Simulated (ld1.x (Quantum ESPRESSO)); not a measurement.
**Pseudopotential generation for K: TM, PBE, scalar-relativistic.**

Input for ld1.x (Quantum ESPRESSO) 7.5:

```
&input
   title='K', zed=19., rel=1, dft='PBE', iswitch=3,
   config='[Ar] 3d1 4s0 4p0',
   nld=3, rlderiv=4.55, eminld=-5.0, emaxld=5.0, deld=0.02
 /
 &inputp
   pseudotype=2, tm=.true., lloc=2,
   nlcc=.true., new_core_ps=.true.,
   file_pseudopw='K.UPF', file_wfcaegen='ae.wfc', file_wfcncgen='nc.wfc', file_beta='beta', file_chi='chi'
 /
3
3S  1  0   2.00   0.00  2.00  2.00  0.0
3P  2  1   6.00   0.00  1.65  1.65  0.0
3D  3  2   1.00   0.00  4.20  4.20  0.0
 &test
   configts(1)='3s2 3p6 3d1 4s0 4p0'
 /
```

Command:

```bash
ld1.x < K.in > K.out
```

Output (shortened: banner, matrices, multipoles, cross overlaps and the repeated all-electron block are left out):

```
Program LD1 v.7.5
     --------------------------- All-electron run ----------------------------

     K
     scalar relativistic calculation

     atomic number is 19.00
     dft =PBE   lsd =0 sic =0 latt =0  beta=0.20 tr2=1.0E-14
     Exchange-correlation= PBE
                           (   1   4   3   4   0   0   0)
     mesh =1165 r(mesh) = 100.03909 a.u. xmin = -7.00 dx = 0.01250
     1 Ry =  13.60569312 eV, c = 137.03599908

     n l     nl                  e(Ry)          e(Ha)          e(eV)
     1 0     1S 1( 2.00)      -259.0004      -129.5002     -3523.8794
     2 0     2S 1( 2.00)       -26.0868       -13.0434      -354.9292
     2 1     2P 1( 6.00)       -20.7010       -10.3505      -281.6520
     3 0     3S 1( 2.00)        -2.7065        -1.3533       -36.8242
     3 1     3P 1( 6.00)        -1.4920        -0.7460       -20.3004
     3 2     3D 1( 1.00)        -0.0461        -0.0230        -0.6270
     4 0     4S 1( 0.00)        -0.2276        -0.1138        -3.0964
     4 1     4P 1( 0.00)        -0.1095        -0.0548        -1.4900

     final scf error:  9.3E-15 reached in  36 iterations

     Etot =   -1203.994835 Ry,    -601.997417 Ha,  -16381.184246 eV

     Ekin =    1211.215064 Ry,     605.607532 Ha,   16479.420460 eV
     Encl =   -2863.331936 Ry,   -1431.665968 Ha,  -38957.615633 eV
     Eh   =     514.782877 Ry,     257.391438 Ha,    7003.977844 eV
     Exc  =     -66.660839 Ry,     -33.330419 Ha,    -906.966917 eV

     normalization and overlap integrals

     s(1S/1S) =  1.000000  <r> =   0.0810  <r2> =    0.0088  r(max) =   0.0533
     s(2S/2S) =  1.000000  <r> =   0.3876  <r2> =    0.1781  r(max) =   0.3184
     s(2P/2P) =  1.000000  <r> =   0.3505  <r2> =    0.1524  r(max) =   0.2640
     s(3S/3S) =  1.000000  <r> =   1.2691  <r2> =    1.8656  r(max) =   1.0839
     s(3P/3P) =  1.000000  <r> =   1.4341  <r2> =    2.4451  r(max) =   1.1538
     s(3D/3D) =  1.000000  <r> =   8.1420  <r2> =   84.6943  r(max) =   7.7142
     s(4S/4S) =  1.000000  <r> =   4.8428  <r2> =   27.3895  r(max) =   3.8308
     s(4P/4P) =  1.000000  <r> =   7.1827  <r2> =   59.7676  r(max) =   6.0078

     ------------------------ End of All-electron run ------------------------

     --------------------- Generating NC pseudopotential ---------------------

      Generating local pot.: lloc=2, matching radius rcloc =   4.2000

      Computing core charge for nlcc:

       r > 0.66 : true rho core
      Core charge pseudized with two Bessel functions
      Integrated core pseudo-charge :   5.67

      Wfc   3S  rcut= 2.025  Using Troullier-Martins method

      Wfc   3P  rcut= 1.658  Using Troullier-Martins method

     ------------------- End of pseudopotential generation -------------------

     Computing logarithmic derivative in   4.53502

       Warning: n=1, l=0 expected 0 nodes, found 1
       Setting wfc to zero for this iteration
       (This warning will only be printed once per wavefunction)

       Warning: n=2, l=1 expected 0 nodes, found 1
       Setting wfc to zero for this iteration
       (This warning will only be printed once per wavefunction)

     Computing logarithmic derivative in   4.53502
     Computing the partial wave expansion
     R is outside the sphere for l=    0 j= 0.00
     R is outside the sphere for l=    1 j= 0.00
       no projector for channel:   2

     ---------------------- Testing the pseudopotential ----------------------

     K
     scalar relativistic calculation

     atomic number is 19.00   valence charge is  9.00
     dft =PBE   lsd =0 sic =0 latt =0  beta=0.20 tr2=1.0E-14
     mesh =1165 r(mesh) = 100.03909 xmin = -7.00 dx = 0.01250

     n l     nl             e AE (Ry)        e PS (Ry)    De AE-PS (Ry)
     1 0     3S   1( 2.00)       -2.70653       -2.70653       -0.00000
     2 1     3P   1( 6.00)       -1.49205       -1.49206        0.00001
     3 2     3D   1( 1.00)       -0.04608       -0.04609        0.00001
     2 0     4S   1( 0.00)       -0.22758       -0.24621        0.01863  !
     3 1     4P   1( 0.00)       -0.10951       -0.14236        0.03285  !

     eps = 7.7E-15  iter = 23

     Etot =   -1203.994835 Ry,    -601.997417 Ha,  -16381.184246 eV
     Etotps =   -73.927645 Ry,     -36.963822 Ha,   -1005.836849 eV

     Ekin =      19.796444 Ry,       9.898222 Ha,     269.344348 eV
     Encl =    -108.334227 Ry,     -54.167114 Ha,   -1473.962251 eV
     Ehrt =      44.588091 Ry,      22.294045 Ha,     606.651880 eV
     Ecxc =     -26.675523 Ry,     -13.337761 Ha,    -362.938976 eV
     (Ecc =     -17.149612 Ry,      -8.574806 Ha,    -233.332364 eV)
     Epseu=      -3.302430 Ry,      -1.651215 Ha,     -44.931850 eV

     ---------------------- End of pseudopotential test ----------------------
```

Generation and configuration tests took about 1.7 s on one core of a shared server CPU.

Transferability test of the new file with ld1.x, input:

```
&input
   title='K', zed=19., rel=1, dft='PBE', iswitch=2,
   config='[Ar] 3d1 4s0 4p0'
 /
 &test
   file_pseudo='K.UPF', nconf=8,
   configts(1)='3s2 3p6 3d1 4s0 4p0',
   configts(2)='3s2 3p6 3d0 4s1 4p0',
   configts(3)='3s2 3p6 3d0 4s0 4p0',
   configts(4)='3s2 3p6 3d0 4s0.5 4p0',
   configts(5)='3s2 3p6 3d0.5 4s0.5 4p0',
   configts(6)='3s2 3p6 3d0 4s0 4p1',
   configts(7)='3s2 3p5 3d0 4s1 4p0',
   configts(8)='3s1 3p6 3d0 4s1 4p0'
 /
```

```bash
ld1.x < K.test.in > K.test.out
```

Pseudopotential blocks of its output, shortened (energy terms left out; the distinct warnings before each block abridged to one line each):

```
     Warning: n=1, l=0 expected 0 nodes, found 1
     Warning: n=2, l=1 expected 0 nodes, found 1
     ---------------------- Testing the pseudopotential ----------------------

     n l     nl             e AE (Ry)        e PS (Ry)    De AE-PS (Ry)
     1 0     3S   1( 2.00)       -2.70653       -2.70653       -0.00000
     2 1     3P   1( 6.00)       -1.49205       -1.49206        0.00001
     3 2     3D   1( 1.00)       -0.04608       -0.04609        0.00001
     2 0     4S   1( 0.00)       -0.22758       -0.24621        0.01863  !
     3 1     4P   1( 0.00)       -0.10951       -0.14236        0.03285  !

     eps = 7.6E-15  iter = 23

     Etot =   -1203.994835 Ry,    -601.997418 Ha,  -16381.184247 eV
     Etotps =   -73.927645 Ry,     -36.963822 Ha,   -1005.836849 eV

     ---------------------- End of pseudopotential test ----------------------

          ---------------------- Testing the pseudopotential ----------------------

     n l     nl             e AE (Ry)        e PS (Ry)    De AE-PS (Ry)
     1 0     3S   1( 2.00)       -2.59765       -2.55391       -0.04374  !
     2 1     3P   1( 6.00)       -1.38276       -1.34370       -0.03906  !
     3 2     3D   1( 0.00)        0.00000        0.00000        0.00000
     2 0     4S   1( 1.00)       -0.17044       -0.16812       -0.00232
     3 1     4P   1( 0.00)       -0.05913       -0.07655        0.01742  !

     eps = 5.1E-15  iter = 20

     Etot =   -1204.175386 Ry,    -602.087693 Ha,  -16383.640768 eV
     Etotps =   -74.118968 Ry,     -37.059484 Ha,   -1008.439927 eV
     dEtot_ae =      -0.180551 Ry
     dEtot_ps =      -0.191323 Ry,   Delta E=       0.010772 Ry

     ---------------------- End of pseudopotential test ----------------------

          ---------------------- Testing the pseudopotential ----------------------

     n l     nl             e AE (Ry)        e PS (Ry)    De AE-PS (Ry)
     1 0     3S   1( 2.00)       -3.04669       -3.03583       -0.01085  !
     2 1     3P   1( 6.00)       -1.82895       -1.81995       -0.00900  !
     3 2     3D   1( 0.00)       -0.28002       -0.27174       -0.00828  !
     2 0     4S   1( 0.00)       -0.45678       -0.49274        0.03595  !
     3 1     4P   1( 0.00)       -0.27572       -0.35844        0.08272  !

     eps = 6.3E-15  iter = 15

     Etot =   -1203.858303 Ry,    -601.929152 Ha,  -16379.326636 eV
     Etotps =   -73.791711 Ry,     -36.895856 Ha,   -1003.987381 eV
     dEtot_ae =       0.136532 Ry
     dEtot_ps =       0.135933 Ry,   Delta E=       0.000599 Ry

     ---------------------- End of pseudopotential test ----------------------

          ---------------------- Testing the pseudopotential ----------------------

     n l     nl             e AE (Ry)        e PS (Ry)    De AE-PS (Ry)
     1 0     3S   1( 2.00)       -2.80496       -2.77073       -0.03424  !
     2 1     3P   1( 6.00)       -1.58916       -1.55873       -0.03043  !
     3 2     3D   1( 0.00)       -0.11236       -0.10088       -0.01148  !
     2 0     4S   1( 0.50)       -0.31483       -0.32285        0.00801  !
     3 1     4P   1( 0.00)       -0.17550       -0.22151        0.04600  !

     eps = 6.6E-15  iter = 16

     Etot =   -1204.054743 Ry,    -602.027371 Ha,  -16381.999332 eV
     Etotps =   -73.997419 Ry,     -36.998710 Ha,   -1006.786176 eV
     dEtot_ae =      -0.059908 Ry
     dEtot_ps =      -0.069774 Ry,   Delta E=       0.009867 Ry

     ---------------------- End of pseudopotential test ----------------------

          ---------------------- Testing the pseudopotential ----------------------

     n l     nl             e AE (Ry)        e PS (Ry)    De AE-PS (Ry)
     1 0     3S   1( 2.00)       -2.67148       -2.65531       -0.01616  !
     2 1     3P   1( 6.00)       -1.45649       -1.44327       -0.01322  !
     3 2     3D   1( 0.50)       -0.02812       -0.02952        0.00140
     2 0     4S   1( 0.50)       -0.21090       -0.22458        0.01368  !
     3 1     4P   1( 0.00)       -0.09235       -0.12005        0.02770  !

     eps = 9.6E-15  iter = 38

     Etot =   -1204.085881 Ry,    -602.042940 Ha,  -16382.422985 eV
     Etotps =   -74.026527 Ry,     -37.013263 Ha,   -1007.182208 eV
     dEtot_ae =      -0.091046 Ry
     dEtot_ps =      -0.098882 Ry,   Delta E=       0.007837 Ry

     ---------------------- End of pseudopotential test ----------------------

          ---------------------- Testing the pseudopotential ----------------------

     n l     nl             e AE (Ry)        e PS (Ry)    De AE-PS (Ry)
     1 0     3S   1( 2.00)       -2.70644       -2.59409       -0.11236  !
     2 1     3P   1( 6.00)       -1.48995       -1.38401       -0.10593  !
     3 2     3D   1( 0.00)       -0.03349       -0.01005       -0.02344  !
     2 0     4S   1( 0.00)       -0.21941       -0.19337       -0.02604  !
     3 1     4P   1( 1.00)       -0.10196       -0.10169       -0.00028

     eps = 4.1E-15  iter = 22

     Etot =   -1204.061261 Ry,    -602.030630 Ha,  -16382.088016 eV
     Etotps =   -74.027301 Ry,     -37.013651 Ha,   -1007.192747 eV
     dEtot_ae =      -0.066426 Ry
     dEtot_ps =      -0.099657 Ry,   Delta E=       0.033231 Ry

     ---------------------- End of pseudopotential test ----------------------

          Warning: n=3, l=1 expected 1 nodes, found 2
     ---------------------- Testing the pseudopotential ----------------------

     n l     nl             e AE (Ry)        e PS (Ry)    De AE-PS (Ry)
     1 0     3S   1( 2.00)       -3.56091       -3.41792       -0.14299  !
     2 1     3P   1( 5.00)       -2.30865       -2.18152       -0.12712  !
     3 2     3D   1( 0.00)       -0.59983       -0.46248       -0.13735  !
     2 0     4S   1( 1.00)       -0.63218       -0.65737        0.02518  !
     3 1     4P   1( 0.00)       -0.42433       -0.55163        0.12730  !

     eps = 9.6E-16  iter = 12

     Etot =   -1202.343089 Ry,    -601.171544 Ha,  -16358.711095 eV
     Etotps =   -72.370427 Ry,     -36.185214 Ha,    -984.649828 eV
     dEtot_ae =       1.651746 Ry
     dEtot_ps =       1.557217 Ry,   Delta E=       0.094529 Ry

     ---------------------- End of pseudopotential test ----------------------

          ---------------------- Testing the pseudopotential ----------------------

     n l     nl             e AE (Ry)        e PS (Ry)    De AE-PS (Ry)
     1 0     3S   1( 1.00)       -3.60095       -3.45299       -0.14796  !
     2 1     3P   1( 6.00)       -2.34480       -2.20666       -0.13814  !
     3 2     3D   1( 0.00)       -0.62306       -0.46473       -0.15833  !
     2 0     4S   1( 1.00)       -0.63555       -0.66565        0.03011  !
     3 1     4P   1( 0.00)       -0.42586       -0.55362        0.12776  !

     eps = 5.6E-15  iter = 11

     Etot =   -1201.088869 Ry,    -600.544435 Ha,  -16341.646569 eV
     Etotps =   -71.129079 Ry,     -35.564539 Ha,    -967.760417 eV
     dEtot_ae =       2.905966 Ry
     dEtot_ps =       2.798566 Ry,   Delta E=       0.107400 Ry

     ---------------------- End of pseudopotential test ----------------------
```
